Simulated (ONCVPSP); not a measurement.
# What one change does to a pseudopotential (neptunium, ONCV)

| Quantity | Value |
| --- | --- |
| Element | Np |
| Generator | ONCVPSP 4.0.1 |
| Type | optimised norm-conserving Vanderbilt (ONCV) |
| Functional | LDA (Perdew-Zunger) |
| Relativity | scalar-relativistic |
| Frozen core | [Xe] 4f14 5d10 |
| Valence charge | 15 |
| Reference configuration | 5f4 6s2 6p6 6d1 7s1.5 7p0.5 |
| Partial waves | 6s+7s: rc 2.10 bohr, ncon 4, nbas 7, qcut 5.2 1/bohr, 2 projectors; 6p+7p: rc 2.35 bohr, ncon 4, nbas 7, qcut 6.5 1/bohr, 2 projectors; 6d: rc 3.95 bohr, ncon 5, nbas 9, qcut 3.2 1/bohr, 2 projectors, debl 2.7 Ha; 5f: rc 1.55 bohr, ncon 3, nbas 8, qcut 12.6 1/bohr, 2 projectors, debl 0.3 Ha |
| Local potential | polynomial inside 1.35 bohr (lpopt 5, dvloc0 0 Ha) |
| Core correction | Teter function, fcfact 3.5, rcfact 1.35 |

All-electron outer shells of the reference configuration (LDA (Perdew-Zunger), scalar-relativistic, ld1.x):

| shell | level (eV) | outermost node (bohr) | outermost maximum (bohr) |
| --- | --- | --- | --- |
| 5p | -218.05 | 0.40 | 0.69 |
| 5d | -105.41 | 0.42 | 0.78 |
| 6s | -50.93 | 0.76 | 1.31 |
| 6p | -24.87 | 0.87 | 1.58 |
| 5f | -5.14 | 0.43 | 1.02 |
| 7s | -4.96 | 1.71 | 3.34 |
| 6d | -3.00 | 1.05 | 2.35 |
| 7p | -1.58 | 2.16 | 4.85 |

Change: reference 5f4 6s2 6p6 6d1 7s2; wave 6p+7p: rc 2.35 bohr, ncon 4, nbas 7, qcut 6.5 1/bohr, 2 projectors becomes 6p: rc 2.35 bohr, ncon 4, nbas 7, qcut 6.5 1/bohr, 2 projectors, debl 3.7 Ha.

Cutoffs: the cutoffs (Ha) at which the residual kinetic energy of the hardest occupied pseudo-wave falls to 1 and 0.1 mHa per electron; they do not see the model core or the augmentation charge, which bear on the density cutoff. Errors are all-electron minus pseudo energies relative to the spin-unpolarised reference configuration.

Task: What does the change do?

Result: The potential gets neither clearly harder nor softer (51 Ha and 59 Ha → 51 Ha and 59 Ha); both files keep a bound ghost (d, s); the lowest positive-energy flag moves from p at 47.1 eV to p at 81.8 eV; the number of tests with a reliable result goes from 4 to 3; the range in which the p phases agree widens (upper end 1.3 → at the end of the scan).

```tsv
quantity	base	changed
cutoff, loose	51 Ha	51 Ha
cutoff, tight	59 Ha	59 Ha
loose cutoff by channel	s 11 Ha, p 12 Ha, d 4.1 Ha, f 51 Ha	s 11 Ha, p 12 Ha, d 4.1 Ha, f 51 Ha
bound ghosts	s, d	s, d
GHOST(+) flags under 300 eV	p at 47.1 eV	p at 81.8 eV
tests with a reliable result	4 of 4	3 of 4
s: phases at 2.13 bohr within 0.05 rad from the reference energy up to (Ha; the scan ends near 5)	to the end of the scan	to the end of the scan
p: phases at 2.39 bohr within 0.05 rad from the reference energy up to (Ha; the scan ends near 5)	1.3	to the end of the scan
d: phases at 4.00 bohr within 0.05 rad from the reference energy up to (Ha; the scan ends near 5)	0.4	0.5
f: phases at 1.57 bohr within 0.05 rad from the reference energy up to (Ha; the scan ends near 5)	to the end of the scan	to the end of the scan
rms error of d²Exc/dni dnj with the model core, mHa	1.71	2.04
```

 A true bound ghost makes a file unfit for plane-wave use even where its test errors are small: the radial tests pick states by their node count and pass the ghost by.

The phases are scanned on a grid, which can step over a narrow ghost, so a range of agreement may be shorter than given.

Time and hardware: of two timed runs behind this, the shorter took 7.5 s of wall time and the longer 8.3 s, on one thread (processor not recorded).
